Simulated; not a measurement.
`C[CH](F)[GaH2]` + `O[SiH2][GeH3]` → `C[CH]([GaH2])O[SiH2][GeH3]` + H–F  (substitution at a C–F bond)

Computed with an electronic-structure code on PBE0-D4/def2-TZVP structures; ΔE is electronic, products minus reactants. CBS: MP2 limit from def2 TZ/QZ plus the TZ coupled-cluster correction, frozen cores. This one scheme is used for every species. DFT in def2-TZVPP. For Ga, Ge outer-core shells are correlated without core-valence functions, which leaves a few kJ/mol of doubt a bond. Scalar relativity is left out up to krypton. One conformer a species, not always the lowest. Close contacts that the SMILES don't draw, and that count in the energies: O···Ga 2.40 Å in `C[CH]([GaH2])O[SiH2][GeH3]`.

`C[CH](F)[GaH2]`:

Cartesian coordinates in Å:
```
C -0.608 -0.584 1.037
C -0.479 -0.109 -0.384
F -0.290 -1.236 -1.226
Ga 1.144 0.976 -0.844
H -1.429 -1.300 1.140
H 0.311 -1.059 1.388
H -0.819 0.266 1.692
H -1.410 0.358 -0.718
H 1.085 2.087 -1.951
H 2.496 0.603 -0.134
```

`O[SiH2][GeH3]`:

Z-matrix (Å, degrees):
```
Si
Ge 1 2.375
O 1 1.653 2 106.7
H 1 1.492 2 110.4 3 121.0
H 1 1.492 2 110.4 3 -121.0
H 2 1.539 1 109.5 3 -180.0
H 2 1.537 1 111.1 3 60.5
H 2 1.537 1 111.1 3 -60.5
H 3 0.958 1 117.7 2 179.9
```

`C[CH]([GaH2])O[SiH2][GeH3]`:

Z-matrix (Å, degrees):
```
C
C 1 1.505
H 1 1.093 2 109.7
H 1 1.097 2 112.1 3 -119.2
H 1 1.093 2 111.4 3 119.6
Ga 2 1.984 1 121.0 3 -78.0
O 2 1.458 1 111.8 3 -178.1
H 2 1.096 1 110.9 3 60.7
H 6 1.568 2 119.3 1 161.0
H 6 1.570 2 117.4 1 -28.1
Si 7 1.656 2 125.3 1 -66.6
Ge 11 2.386 7 111.0 2 -39.6
H 11 1.490 7 111.4 2 81.9
H 11 1.484 7 106.0 2 -160.4
H 12 1.539 11 109.4 7 -173.3
H 12 1.539 11 111.6 7 67.5
H 12 1.538 11 111.6 7 -53.5
```

H–F:

Z-matrix (Å, degrees):
```
F
H 1 0.920
```

| level | ΔE (kcal/mol) |
| --- | --- |
| PBE-D4 | -0.6 |
| revPBE-D4 | -2.0 |
| ωB97X-V | 0.5 |
| CCSD(T)/def2-SVP | -3.2 |

Problem. What does CCSD(T)/CBS give? (Estimate.)

Solution. The program gave: -3.0 kcal/mol. The listed levels differ from it by 2.4, 1.0, 3.5, -0.2 kcal/mol.

Largest T1 diagnostic among the species: 0.013.

From BLYP to BHLYP (50 % exact exchange), in def2-TZVPP and without D4, ΔE moves by −1.8 kcal/mol. In def2-TZVPP, CCSD(T) changes the Hartree–Fock value by −7.8 kcal/mol (the triples alone add −1.2 kcal/mol) and MP2 changes it by −9.5 kcal/mol. The D4 term adds −5.0 kcal/mol with B3LYP and −2.9 kcal/mol with PBE0; it sums over pairs of atoms, weighted by their polarisabilities, and B3LYP, whose exchange is more repulsive, gets the larger term.

CCSD(T)/CBS has its own doubt, a few kJ/mol and more with outer-core shells, so smaller differences from it don't rank the levels.

B3LYP here is the variant with VWN-RPA as its local correlation; programs differ in this.

Wall times of runs on species here (2 to 17 atoms): revPBE-D4/def2-TZVPP single point (4 runs), 0.15 to 9 s each on 2 to 4 threads, plus one NVIDIA H100 GPU for one of the runs; PBE0-D4/def2-TZVPP single point (4 runs), 0.15 to 7 s each on 2 to 4 threads, plus one NVIDIA H100 GPU for one of the runs; PBE0-D4/def2-TZVP relaxation (4 runs), 0.76 to 89 s each on 2 to 4 threads, plus one NVIDIA H100 GPU for one of the runs; PBE0-D4/def2-TZVP vibrational analysis (3 runs), 1.2 s to 3.3 min each on 2 to 4 threads. They ran on AMD EPYC 7R13 or Arm Neoverse V1 (where recorded). Some hosts and some GPUs were shared with other jobs. The program was a development build.
